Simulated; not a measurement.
Results of a calculation; reference values are marked as such.
Species: Po+. Configuration: [Xe] 4f14 5d9 6s2 6p3 5f1 (not the ground configuration).

Level of theory: Dirac Kohn-Sham, B86b exchange with PBE correlation, spin-unpolarised, spherical densities, finite nucleus; open shells are shared between the two j in proportion to 2j + 1; Fermi nuclear charge, rms radius 5.5628 fm (a radial shooting solver on a logarithmic mesh with Libxc functionals).

Energy parts (eV):
total: -605178.02
kinetic: 710129.72
electron-nucleus: -1534571.47
Hartree: 230356.98
exchange-correlation: -11093.26

Orbitals (lengths in bohr, moments of r in powers of bohr; r(max) is where P^2 peaks):
orbital,occ.,eigenvalue (eV),r(max)
1s1/2,2,-93062.93,0.009479
2s1/2,2,-16799.11,0.05548
2p1/2,2,-16156.86,0.04041
2p3/2,4,-13700.40,0.04835
3s1/2,2,-4092.332,0.1561
3p1/2,2,-3799.845,0.1452
3p3/2,4,-3247.931,0.1612
3d3/2,4,-2767.209,0.1250
3d5/2,6,-2650.652,0.1293
4s1/2,2,-967.4318,0.3501
4p1/2,2,-839.2757,0.3472
4p3/2,4,-702.3553,0.3793
4d3/2,4,-493.5313,0.3696
4d5/2,6,-467.9755,0.3792
4f5/2,6,-196.4140,0.3325
4f7/2,8,-190.4304,0.3369
5s1/2,2,-191.0911,0.7536
5p1/2,2,-145.7637,0.7858
5p3/2,4,-118.3236,0.8601
5d3/2,3.6,-53.7612,0.9743
5d5/2,5.4,-50.1545,1.002
5f5/2,0.428571,-2.4931,6.654
5f7/2,0.571429,-2.4824,6.713
6s1/2,2,-31.6558,1.733
6p1/2,1,-20.8334,1.964
6p3/2,2,-17.3369,2.182

The highest occupied level is 5f7/2 at -2.482 eV. Summed over all electrons, <r^2> = 114.3 bohr^2, which gives a Langevin (diamagnetic) susceptibility term of -90.5 x 10^-6 cm^3/mol. The density falls to 0.001 e/bohr^3 at r = 4.36 bohr. The electron density at the nucleus is 3.217e+06 e/bohr^3.

Time and hardware: the calculation behind this took 0.17 s of wall time on one thread (processor not recorded).
